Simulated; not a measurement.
Species: Gd IV. Configuration: [Xe] 4f7. Calculated with a radial shooting solver on a logarithmic mesh with Libxc functionals: scalar-relativistic Kohn-Sham, PW91, spin-unpolarised, spherical densities, point nucleus.

Normalised radial functions P(r) = r R(r), r in bohr:

```
   r/bohr * 5p (the largest magnitude, 0.938, reaches the edge; | marks zero)
  0.00104                             *
 0.001366                             *
 0.001807                             *
 0.002391                             *
 0.003138                             *
 0.004152                             *
 0.005494                             |*
 0.007211                             |*
 0.009541                             |*
  0.01262                             | *
  0.01657                             |  *
  0.02192                             |   *
  0.02901                             |    *
  0.03808                             |     *
  0.05038                             |     *
  0.06666                             |    *
   0.0875                             |*
   0.1158                         *   |
   0.1532                    *        |
   0.2011                    *        |
    0.266                           * |
    0.352                             |        *
    0.462                             |             *
   0.6113                             |      *
   0.8088                    *        |
    1.062      *                      |
    1.405  *                          |
    1.859        *                    |
     2.44                  *          |
    3.228                         *   |
    4.271                            *|
```

5p: eigenvalue -51.922 eV, 3 radial nodes at r = 0.0946, 0.278, 0.700 bohr, <r> = 1.53 bohr, 90 % of the charge inside 2.22 bohr.

The calculation behind this needed 0.15 s of wall time on one thread (processor not recorded).
